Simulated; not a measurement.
The numbers below are computed, except where a source is named.
Q: Rn14+, 72 electrons, occupied as [Xe] 4f14 5d4 (the NIST ground configuration). Code: a radial shooting solver on a logarithmic mesh with Libxc functionals. Model: scalar-relativistic Kohn-Sham, SCAN, spin-polarised, spherical densities, finite nucleus; open shells are filled with parallel spins first (spin-orbit coupling, left out, can overturn this in heavy ions); meta-GGA in the generalised Kohn-Sham scheme; Fermi nuclear charge, rms radius 5.6915 fm. Some entries of the table are withheld. Estimate them.

orbital  occ.  eigenvalue (hartree)  <1/r> (bohr^-1)
1s up       1             -3635.717            109.2
1s down     1             -3635.716            109.2
2s up       1             -671.3219            25.73
2s down     1             -671.3014            25.73
2p up       3             -570.7762            22.18
2p down     3             -570.7552            22.18
3s up       1             -172.4597            9.531
3s down     1             -172.4501            9.532
3p up       3             -143.8857            8.514
3p down     3             -143.8736            8.514
3d up       5             -116.4229            7.948
3d down     5             -116.4018            7.948
4s up       1             -48.64169            4.129
4s down     1             -48.60515            4.127
4p up       3             -39.22801            3.691
4p down     3             -39.19398            3.690
4d up       5             -28.84027            3.330
4d down     5             -28.79886            3.332
4f up       7             -17.55944              (1)
4f down     7             -17.51129              (2)
5s up       1                   (3)            1.836
5s down     1                   (4)            1.847
5p up       3             -13.79407            1.627
5p down     3             -13.55449            1.636
5d up       4             -10.37803            1.400

A: 
(1) 4f up <1/r> (bohr^-1): 2.971
(2) 4f down <1/r> (bohr^-1): 2.976
(3) 5s up eigenvalue (hartree): -16.69903
(4) 5s down eigenvalue (hartree): -16.48297

Run time: the calculation behind this took 0.26 s of wall time on one thread (processor not recorded).
